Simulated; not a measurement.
Hs+, configuration [Rn] 5f14 6d5 7s2.

All-electron calculation, Dirac Kohn-Sham, PBE, spin-unpolarised, spherical densities, point nucleus; open shells fill j = l - 1/2 first. Program: a radial shooting solver on a logarithmic mesh with Libxc functionals.

Energy parts (hartree):
| part | energy |
|---|---|
| total | -42964.6870 |
| kinetic | 60014.3306 |
| electron-nucleus | -117782.7695 |
| Hartree | 15458.1724 |
| exchange-correlation | -654.4205 |

Orbitals (lengths in bohr, moments of r in powers of bohr; r(max) is where P^2 peaks; r(90%) holds 90 % of the orbital's charge):
| orbital | occ. | eigenvalue (hartree) | r(90%) | <1/r> | <r^2> | r(max) |
|---|---|---|---|---|---|---|
| 1s1/2 | 2 | -6412.961 | 0.0198 | 173.9 | 0.0001581 | 0.005743 |
| 2s1/2 | 2 | -1280.358 | 0.0692 | 45.85 | 0.002267 | 0.03694 |
| 2p1/2 | 2 | -1238.857 | 0.0589 | 45.50 | 0.001494 | 0.02477 |
| 2p3/2 | 4 | -913.0001 | 0.0759 | 27.52 | 0.002648 | 0.03612 |
| 3s1/2 | 2 | -339.3092 | 0.169 | 16.13 | 0.01492 | 0.1060 |
| 3p1/2 | 2 | -320.8658 | 0.161 | 15.95 | 0.01317 | 0.09702 |
| 3p3/2 | 4 | -242.6963 | 0.193 | 11.16 | 0.01917 | 0.1191 |
| 3d3/2 | 4 | -216.2474 | 0.171 | 11.06 | 0.01409 | 0.09032 |
| 3d5/2 | 6 | -202.3530 | 0.179 | 10.30 | 0.01562 | 0.09581 |
| 4s1/2 | 2 | -94.89160 | 0.350 | 6.859 | 0.06739 | 0.2348 |
| 4p1/2 | 2 | -86.29673 | 0.349 | 6.716 | 0.06600 | 0.2298 |
| 4p3/2 | 4 | -64.35978 | 0.407 | 5.085 | 0.09056 | 0.2706 |
| 4d3/2 | 4 | -51.64465 | 0.405 | 4.917 | 0.08660 | 0.2567 |
| 4d5/2 | 6 | -47.98596 | 0.420 | 4.647 | 0.09371 | 0.2674 |
| 4f5/2 | 6 | -31.26079 | 0.405 | 4.427 | 0.08152 | 0.2199 |
| 4f7/2 | 8 | -30.20165 | 0.412 | 4.326 | 0.08468 | 0.2244 |
| 5s1/2 | 2 | -23.75774 | 0.686 | 3.144 | 0.2653 | 0.4708 |
| 5p1/2 | 2 | -20.07254 | 0.707 | 3.018 | 0.2787 | 0.4777 |
| 5p3/2 | 4 | -13.99587 | 0.826 | 2.387 | 0.3810 | 0.5558 |
| 5d3/2 | 4 | -8.81637 | 0.899 | 2.177 | 0.4398 | 0.5786 |
| 5d5/2 | 6 | -7.94416 | 0.938 | 2.065 | 0.4779 | 0.6014 |
| 6s1/2 | 2 | -4.17988 | 1.45 | 1.355 | 1.172 | 0.9531 |
| 6p1/2 | 2 | -2.95537 | 1.59 | 1.231 | 1.387 | 1.013 |
| 5f5/2 | 6 | -1.97538 | 1.21 | 1.648 | 0.7406 | 0.6647 |
| 6p3/2 | 4 | -1.82984 | 1.96 | 0.9577 | 2.084 | 1.217 |
| 5f7/2 | 8 | -1.81064 | 1.25 | 1.603 | 0.7810 | 0.6783 |
| 7s1/2 | 2 | -0.57051 | 3.78 | 0.4876 | 7.673 | 2.287 |
| 6d3/2 | 4 | -0.54838 | 2.89 | 0.6793 | 4.186 | 1.529 |
| 6d5/2 | 1 | -0.47181 | 3.12 | 0.6287 | 4.861 | 1.627 |

The highest occupied level is 6d5/2 at -12.839 eV. The density falls to 0.001 e/bohr^3 at r = 4.30 bohr. For comparison, the ionisation energy in NIST's Atomic Spectra Database is 18.2 eV (semi-empirical). In exact Kohn-Sham theory the highest level is minus the ionisation energy, but local and semilocal functionals leave it too shallow, through self-interaction and a potential that decays too fast; potentials with the right tail come closer.

Beside tabulated values, note that spin-unpolarised runs miss the spin-polarisation part of the exchange energy of open shells.

The run behind this took 0.19 s of wall time on one thread (processor not recorded).
